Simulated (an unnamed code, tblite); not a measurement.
Removing an electron: GaMe2(AsH2) (C2H8AsGa). Total charge 0; singlet. Geometry: PBE-D4/def2-SVP. The unnamed code, gas phase; energy differences of separate SCF runs; the oxidised species was run as a doublet alone.

```xyz
12

Ga    0.013    0.044   -0.164
C     1.206   -1.449    0.379
H     1.745   -1.845   -0.507
H     0.653   -2.280    0.859
H     1.978   -1.080    1.086
C    -1.950   -0.033    0.134
H    -2.474    0.891   -0.177
H    -2.160   -0.221    1.207
H    -2.374   -0.889   -0.433
As    0.975    1.936   -1.394
H     0.188    2.939   -0.531
H     2.199    1.986   -0.460
```

The xTB rows come from tblite.

```tsv
level	−HOMO (eV)	vertical IE (eV)	−LUMO (eV)	HOMO–LUMO gap (eV)
GFN1-xTB	9.99	12.94	5.59	4.40
GFN2-xTB	9.58	12.30	5.63	3.95
HF/def2-TZVP	8.92	7.81	-1.85	10.77
PBE-D4/def2-TZVP	5.69	8.47	1.77	3.93
PBE0-D4/def2-TZVP	6.70	8.61	0.99	5.72
```

 Raw xTB energy differences between charge states are shifted by several eV; the methods need an empirical correction for them.
